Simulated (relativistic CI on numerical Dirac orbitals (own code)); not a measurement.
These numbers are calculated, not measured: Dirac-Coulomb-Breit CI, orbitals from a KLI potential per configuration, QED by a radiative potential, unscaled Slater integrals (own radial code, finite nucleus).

CI space (outside the closed core 1s2): 2s, 2p, 3s, 3p, 3d, 4s, 4p, 4d, 4f, 5s, 5p, 5d, 5f, 5g, 6s, 6p, 6d. Levels of other configurations are missing.

At this charge energies of transitions that change n are usually good to better than 1 %, and those within a shell (Δn = 0) to a few per cent.

Outline of the computed level scheme of At LXXXIII. Lowest level of each configuration: 2s 2S_1/2 at 0.0 eV; 2p 2P°_1/2 at 248.0 eV; 3s 2S_1/2 at 15456.5 eV; 3p 2P°_1/2 at 15522.0 eV; 3d 2D_3/2 at 16387.4 eV; 4s 2S_1/2 at 20714.5 eV; 4p 2P°_1/2 at 20740.6 eV; 4d 2D_3/2 at 21102.5 eV; 4f 2F°_5/2 at 21199.1 eV.

Some strong electric-dipole decays among the lowest 15 levels: 3d 2D_5/2 → 2p 2P°_3/2 (3.0e+15 s⁻¹); 3d 2D_3/2 → 2p 2P°_1/2 (3.0e+15 s⁻¹); 3p 2P°_1/2 → 2s 2S_1/2 (1.4e+15 s⁻¹); 4d 2D_3/2 → 2p 2P°_1/2 (1.1e+15 s⁻¹); 4d 2D_5/2 → 2p 2P°_3/2 (9.9e+14 s⁻¹); 3p 2P°_3/2 → 2s 2S_1/2 (8.5e+14 s⁻¹); 4f 2F°_7/2 → 3d 2D_5/2 (6.5e+14 s⁻¹); 4f 2F°_5/2 → 3d 2D_3/2 (6.4e+14 s⁻¹).

Cost: the calculation behind this took 0.82 s (wall time) on one thread (processor not recorded).
